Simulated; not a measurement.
Results of a calculation; reference values are marked as such.
Ionisation ladder of antimony, from Sb44+ to Sb50+. Each ion is in the ground configuration listed by NIST, and IE = E(next ion) - E(this ion), with E = 0 for the bare nucleus. Level of theory: scalar-relativistic Kohn-Sham, PBE, spin-polarised, spherical densities, finite nucleus; open shells are filled with parallel spins first (spin-orbit coupling, left out, can overturn this in heavy ions); Fermi nuclear charge, rms radius 4.6802 fm (a radial shooting solver on a logarithmic mesh with Libxc functionals).

species,configuration,E (hartree),"IE, Delta-SCF (eV)",-e(HOMO) (eV),HOMO,<r> HOMO (bohr),"IE, NIST (eV)",kind,error (eV)
Sb44+,[He] 2s2 2p3,-4146.40075,7509.8,7400.6,2p up,0.102,7390,theory,+119.8
Sb45+,[He] 2s2 2p2,-3870.42090,7731.0,7622.3,2p up,0.101,7887,theory,-156.0
Sb46+,[He] 2s2 2p1,-3586.31334,7948.9,7842.3,2p up,0.100,8140,theory,-191.1
Sb47+,[He] 2s2,-3294.19678,8471.3,8389.4,2s,0.116,8455,theory,+16.3
Sb48+,[He] 2s1,-2982.88207,8684.3,8601.4,2s up,0.115,8669.5,theory,+14.8
Sb49+,[He],-2663.74006,35786,35456,1s,0.0282,35710.0,theory,+76.4
Sb50+,1s1,-1348.61191,36698,36363,1s up,0.0280,36668.2,theory,+29.4

Reference values: NIST Atomic Spectra Database (exp. = measured, semi-emp. = semi-empirical, theory = theoretical value adopted there). The ionisation energy per charge of the ion left behind rises most, in proportion, at Sb49+ ([He]), from 177.23 to 715.73 eV. Open shells are spherical and high-spin; term and fine-structure splittings are not resolved. Spin-orbit splitting is averaged out at the scalar-relativistic level.

Run times: 7 timed runs behind this took 0.03 to 0.07 s of wall time each (median 0.07 s), on one thread (processor not recorded).
